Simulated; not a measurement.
`[OH][Zn][O][SiH3]` + H₂ → `[SiH3][O][ZnH]` + H₂O at 600 K and 1 bar (hydrogenolysis of a Zn–O bond).

Program: an electronic-structure code. Geometries: PBE0-D4/def2-TZVP. ΔE: electronic, gas phase. CCSD(T)/CBS is the MP2 limit (def2-TZVPP, def2-QZVPP) plus CCSD(T) − MP2 in def2-TZVPP, frozen cores. This one scheme is used for every species. Scalar relativity is left out up to krypton. One conformer a species, not always the lowest.

| species | CCSD(T)/CBS energy (Eh) | H − E (kJ/mol) | S (J/(mol·K)) |
| --- | --- | --- | --- |
| `[OH][Zn][O][SiH3]` | -2220.29116 | 167.3 | 453.4 |
| H₂ | -1.17544 | 43.9 | 150.8 |
| `[SiH3][O][ZnH]` | -2145.08513 | 139.5 | 398.4 |
| H₂O | -76.37941 | 76.8 | 212.8 |

H − E and S are ideal-gas, rigid-rotor, harmonic terms from PBE0-D4/def2-TZVP, for one conformer and one mirror image of each species. The MP2-based limit puts H₂ 0.8 mEh under its directly extrapolated value; such offsets cancel only in part. 1 Eh = 2625.50 kJ/mol, R = 8.31446 J/(mol·K).

**Question.** By hand: ΔE, ΔH, ΔS and ΔG.

**Answer.** ΔE = (-2145.08513) + (-76.37941) − (-2220.29116) − (-1.17544) = 0.00206 Eh = 5.4 kJ/mol. Δ(H − E) = 139.5 + 76.8 − 167.3 − 43.9 = 5.1, so ΔH = 10.5 kJ/mol. ΔS = 398.4 + 212.8 − 453.4 − 150.8 = 7.0 J/(mol·K). ΔG = 10.5 − 600 × (7.0)/1000 = 6.3 kJ/mol.

**Question.** By hand: the equilibrium constant, and the temperature at which ΔG would vanish if ΔH and ΔS stayed fixed.

**Answer.** log₁₀ K = −ΔG/(RT ln 10) = -0.5. ΔG = 0 at ΔH/ΔS = 1500 K, though so small a ΔS makes that figure unsure.

TΔS isn't small against ΔH here. A doubt of 5 kJ/mol in ΔE shifts log₁₀ K by 0.4 here. Other conformers and mirror images would add mixing entropy, several J/(mol·K) or more a flexible species. Modes under 60 cm⁻¹, often nearly free rotors, make the harmonic entropy too high. These are equilibria of isolated gas molecules and say nothing of rates. Largest T1 diagnostic: 0.016 (customary marks: 0.02 for closed shells, 0.045 for open ones).

Wall-clock times of runs on species here (2 to 8 atoms): CCSD(T)/def2-TZVPP single point (2 runs), 0.1 to 0.3 s each on 2 threads; PBE0-D4/def2-TZVPP single point (4 runs), 0.05 to 2 s each on 2 to 4 threads; CCSD(T)/def2-QZVPP single point (2 runs), 0.15 to 1.4 s each on 2 threads; PBE0-D4/def2-TZVP relaxation (4 runs), 0.15 to 67 s each on 2 to 4 threads; PBE0-D4/def2-TZVP vibrational analysis (4 runs), 0.15 to 68 s each on 2 to 4 threads. The processor was Arm Neoverse V2 (where recorded). Some hosts were shared with other jobs. The program was a development build.
